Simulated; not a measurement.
## Nudged elastic band run: Cl2GaH3

The input (input.yaml):

```yaml
crystal:
  periodic: [false, false, false]
  atoms:
    - { symbol: Ga, position_ang: [-0.012666, 0.089144, 0.196861] }
    - { symbol: Cl, position_ang: [-0.090566, 0.67837, 2.247669] }
    - { symbol: H, position_ang: [1.328982, -0.124482, -0.547076] }
    - { symbol: Cl, position_ang: [-1.878057, 0.147049, -0.822425] }
    - { symbol: H, position_ang: [-0.222317, -2.176924, 0.518967] }
    - { symbol: H, position_ang: [-0.148876, -1.867956, 1.244404] }
basis:
  gaussian: { orbitals: def2-SVP }
hamiltonian:
  xc: lda
neb:
  order_check: false
  images: 5
  f_tol: 0.03
  max_iterations: 60
  final_atoms:
    - { symbol: Ga, position_ang: [0.38523382, -0.89302371, 0.03607075] }
    - { symbol: Cl, position_ang: [-0.09794648, -0.00791851, 2.23053789] }
    - { symbol: H, position_ang: [1.34644737, 0.13514082, -0.62153373] }
    - { symbol: Cl, position_ang: [-1.79691453, -0.16594245, -0.27602225] }
    - { symbol: H, position_ang: [0.37198506, -2.43785773, 0.20006591] }
    - { symbol: H, position_ang: [-1.23230525, 0.11480259, 1.26928144] }
  initial_path:
    images:
      - { positions_ang: [[-0.012666, 0.089144, 0.196861], [-0.090566, 0.67837, 2.247669], [1.328982, -0.124482, -0.547076], [-1.878057, 0.147049, -0.822425], [-0.222317, -2.176924, 0.518967], [-0.148876, -1.867956, 1.244404]] }
      - { positions_ang: [[-0.00527653, 0.05493561, 0.12737307], [-0.05647186, 0.46625609, 2.35771312], [1.34205561, -0.10139675, -0.63040075], [-1.89568097, 0.09738943, -0.92509967], [-0.235431, -2.03600043, 0.55123794], [-0.17269525, -1.73598296, 1.35757628]] }
      - { positions_ang: [[0.00211294, 0.02072722, 0.05788515], [-0.02237772, 0.25414219, 2.46775724], [1.35512921, -0.07831149, -0.71372549], [-1.91330493, 0.04772987, -1.02777435], [-0.248545, -1.89507686, 0.58350888], [-0.19651451, -1.60400992, 1.47074857]] }
      - { positions_ang: [[0.00950242, -0.01348117, -0.01160278], [0.01171642, 0.04202828, 2.57780136], [1.36820282, -0.05522624, -0.79705024], [-1.9309289, -0.0019297, -1.13044902], [-0.26165899, -1.7541533, 0.61577982], [-0.22033376, -1.47203688, 1.58392085]] }
      - { positions_ang: [[0.13474622, -0.30666201, 0.0042884], [-0.02483788, 0.02537935, 2.46204687], [1.36095101, 0.00822944, -0.73854474], [-1.88625744, -0.05660062, -0.8456401], [-0.05044431, -1.98205477, 0.47720852], [-0.55765759, -0.94309039, 1.47904105]] }
      - { positions_ang: [[0.25999002, -0.59984286, 0.02017957], [-0.06139218, 0.00873042, 2.34629238], [1.35369919, 0.07168513, -0.68003924], [-1.84158599, -0.11127153, -0.56083118], [0.16077038, -2.20995625, 0.33863721], [-0.89498142, -0.4141439, 1.37416124]] }
      - { positions_ang: [[0.38523382, -0.89302371, 0.03607075], [-0.09794648, -0.00791851, 2.23053789], [1.34644737, 0.13514082, -0.62153373], [-1.79691453, -0.16594245, -0.27602225], [0.37198506, -2.43785773, 0.20006591], [-1.23230525, 0.11480259, 1.26928144]] }
```

Launched with:

```bash
$ dft run input.yaml --threads 1 --pin off --max-ram 2048MiB --backend cpu --events-out ev --progress --plain --runs-dir out
```

Output, in part (warnings, iteration lines, the closing report on the highest movable image, with atoms numbered from 0):

```
NEB end point (image 0): max|allowed force component| = 1.362e-2 eV/Å (the criterion of neb.relax_end_points is 1.000e-2)
NEB end point (image 6): max|allowed force component| = 1.990e-2 eV/Å (the criterion of neb.relax_end_points is 1.000e-2)
NEB iter   1: max|band force component| = 2.103e0 eV/Å  barrier→ = 1.6255 eV  barrier← = 1.2035 eV  Δτ_max = 0.2000 Å  (168 SCF iters)
NEB iter   2: max|band force component| = 1.405e0 eV/Å  barrier→ = 1.2063 eV  barrier← = 0.7842 eV  Δτ_max = 0.2000 Å  (146 SCF iters)
NEB iter   3: max|band force component| = 1.506e0 eV/Å  barrier→ = 0.9869 eV  barrier← = 0.5649 eV  Δτ_max = 0.1982 Å  (139 SCF iters)
NEB iter   4: max|band force component| = 1.072e0 eV/Å  barrier→ = 1.0803 eV  barrier← = 0.6582 eV  Δτ_max = 0.1963 Å  (141 SCF iters)
NEB iter   5: max|band force component| = 1.904e0 eV/Å  barrier→ = 1.0414 eV  barrier← = 0.6193 eV  Δτ_max = 0.0993 Å  (144 SCF iters)
NEB iter   6: max|band force component| = 7.394e-1 eV/Å  barrier→ = 0.8855 eV  barrier← = 0.4634 eV  Δτ_max = 0.2000 Å  (129 SCF iters)
NEB iter   7: max|band force component| = 1.065e0 eV/Å  barrier→ = 0.9155 eV  barrier← = 0.4934 eV  Δτ_max = 0.0992 Å  (134 SCF iters)
NEB iter   8: max|band force component| = 4.487e-1 eV/Å  barrier→ = 0.8401 eV  barrier← = 0.4180 eV  CI = image 2  Δτ_max = 0.1745 Å  (126 SCF iters)
NEB iter   9: max|band force component| = 3.326e-1 eV/Å  barrier→ = 0.8380 eV  barrier← = 0.4160 eV  CI = image 2  Δτ_max = 0.0886 Å  (124 SCF iters)
NEB iter  10: max|band force component| = 2.493e-1 eV/Å  barrier→ = 0.8267 eV  barrier← = 0.4046 eV  CI = image 2  Δτ_max = 0.1000 Å  (123 SCF iters)
NEB iter  11: max|band force component| = 1.824e-1 eV/Å  barrier→ = 0.8266 eV  barrier← = 0.4046 eV  CI = image 2  Δτ_max = 0.0239 Å  (123 SCF iters)
NEB iter  12: max|band force component| = 1.002e-1 eV/Å  barrier→ = 0.8265 eV  barrier← = 0.4044 eV  CI = image 2  Δτ_max = 0.0057 Å  (119 SCF iters)
NEB iter  13: max|band force component| = 2.815e-2 eV/Å  barrier→ = 0.8265 eV  barrier← = 0.4044 eV  CI = image 2  Δτ_max = 0.0000 Å  (223 SCF iters)
Total energy: -77294.34058817 eV, -2840.5146246295 hartree
Atom 0 at    -0.019978    -0.403642    -0.109516 Å, force    -0.009389    -0.002323    -0.006003 eV/Å
Atom 1 at    -0.128377     0.058273     2.311285 Å, force    -0.005868    -0.008745    -0.007097 eV/Å
Atom 2 at     1.358575     0.065553    -0.632998 Å, force     0.006989     0.001085    -0.001020 eV/Å
Atom 3 at    -1.887480     0.186700    -0.940791 Å, force     0.002425     0.002257     0.004095 eV/Å
Atom 4 at    -0.160081    -1.908256     0.593767 Å, force     0.000235    -0.002501    -0.003270 eV/Å
Atom 5 at    -0.186159    -1.253427     1.616653 Å, force     0.005608     0.010227     0.013296 eV/Å
Dipole moment:     0.264572    -0.205037     0.089251 e Å
```

The forces met the threshold. A vibrational analysis at the climbing image gives one clearly imaginary mode, 428i cm⁻¹: a first-order saddle point. The orbitals stay closed-shell, which can raise the energy where a bond breaks towards radicals; this wasn't checked here.

Final band (atoms are numbered from 1 in the order of the input):

```csv
image,path coordinate (Å),energy (eV),H5–H6 (Å),Ga1–H5 (Å),Cl2–H6 (Å)
0,0.00,0.00,0.79,2.30,2.74
1,0.61,0.25,0.84,1.99,2.07
2,1.22,0.83,1.21,1.67,1.49
3,2.05,0.75,2.22,1.57,1.31
4,2.87,0.72,2.97,1.56,1.31
5,3.70,0.62,3.15,1.56,1.32
6,4.53,0.42,3.20,1.55,1.49
```

The run took 100 s on 1 thread of Arm Neoverse V1, on a shared host, peak memory 0.12 GiB.
